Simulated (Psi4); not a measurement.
C3H3 (SMILES [CH]1C=C1), doublet, at a GFN2-xTB geometry.

Input for Psi4:
```
memory 2 GB

molecule mol {
0 2
C     0.011373    0.000430    0.891075
C     0.062646   -0.660086   -0.417299
C     0.042471    0.661450   -0.417679
H    -0.793042   -0.011643    1.608887
H     0.070983   -1.567004   -0.972284
H     0.023123    1.567880   -0.973188
}

set {
  basis 6-31g**
  reference uks
}

energy('tpss')
print_variables()
```

Estimate the dipole moment that TPSS/6-31G** (Psi4) returns for this input.

1.45 D

Estimate the <S^2> that TPSS/6-31G** returns for this input.

0.753

What total energy does TPSS/6-31G** give?

-115.981027 Ha

What is the computed number of basis functions (TPSS/6-31G**)?

60

Estimate the nuclear repulsion energy that TPSS/6-31G** returns for this input.

57.9584 Eh

These values belong to the state on which the SCF converged, which isn't shown to be the lowest.
